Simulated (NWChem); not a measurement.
Species: C₂H₅AuO; SMILES of its parts C=C.[OH][Au]

```xyz
9

Au     0.0008    -0.1445     0.0000
O     -0.0819    -2.0912     0.0000
H      0.8093    -2.4603     0.0000
C     -0.0131     1.8728     0.6957
C     -0.0131     1.8728    -0.6957
H      0.9118     2.0425     1.2560
H     -0.9410     2.0245     1.2567
H     -0.9410     2.0245    -1.2567
H      0.9118     2.0425    -1.2560
```
Atoms are numbered in this order, from 1.

All runs: NWChem. Structure relaxed at the PBE0/def2-SVP level. No frequency run checked for a minimum. def2 effective core potentials on Au; no spin-orbit coupling. Level PBE/def2-SVP: energy and gradient on several grids; changes count from the extra-fine grid, which is no exact limit either.

Task: Which is the coarsest grid (medium; xcoarse; fine; xfine; coarse) from which on the energy stays within 500 μHa and each gradient component within 500 μHa/bohr of xfine?

Result: medium.
```
grid     size of the energy change (μHa)  largest change of a gradient component (μHa/bohr)  time, medium = 1 (rough)
-------  -------------------------------  -------------------------------------------------  ------------------------
xcoarse                              600                                              20000                   about 1
coarse                                20                                               2000                   about 1
medium                              < 10                                                 50                   about 1
fine                                < 10                                               < 30                   about 1
xfine                               < 10                                               < 30                         2
```
